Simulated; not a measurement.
input.yaml

```yaml
crystal:
  periodic: [false, false, false]
  atoms:
    - { symbol: Si, position_ang: [-0.2565, -0.0409, -0.1024] }
    - { symbol: H, position_ang: [1.4198, -0.8324, -0.3911] }
    - { symbol: O, position_ang: [-0.5533, -1.5351, -0.3713] }
    - { symbol: H, position_ang: [0.7289, -1.5291, -0.4763] }
    - { symbol: O, position_ang: [-0.484, 1.1094, -1.188] }
    - { symbol: O, position_ang: [-0.2493, 0.6626, 1.351] }
    - { symbol: H, position_ang: [-0.3632, 2.0291, -0.9664] }
    - { symbol: H, position_ang: [-0.2425, 0.1363, 2.1446] }
basis:
  gaussian: { orbitals: def2-SVP }
hamiltonian:
  xc: b3lyp
  dispersion: d4
relax:
  f_tol: 0.15
  max_steps: 25
  restrain:
    - { distance: [3, 1], at: 1.92, k: 30.0 }
    - { distance: [0, 1], at: 1.42, k: 30.0 }
    - { distance: [3, 2], at: 0.97, k: 30.0 }
```

Launched with:

```bash
$ dft run input.yaml --threads 2 --pin off --max-ram 3072MiB --backend cpu --events-out ev --progress --plain --runs-dir out
```

Hardware: 2 threads of Intel(R) Xeon(R) Platinum 8259CL CPU @ 2.50GHz (Skylake/Cascade Lake) (shared host).

Problem. Roughly how long does this run take, and how much memory?

Solution. 23 s, with a peak of 0.18 GiB, for 9 ionic steps.
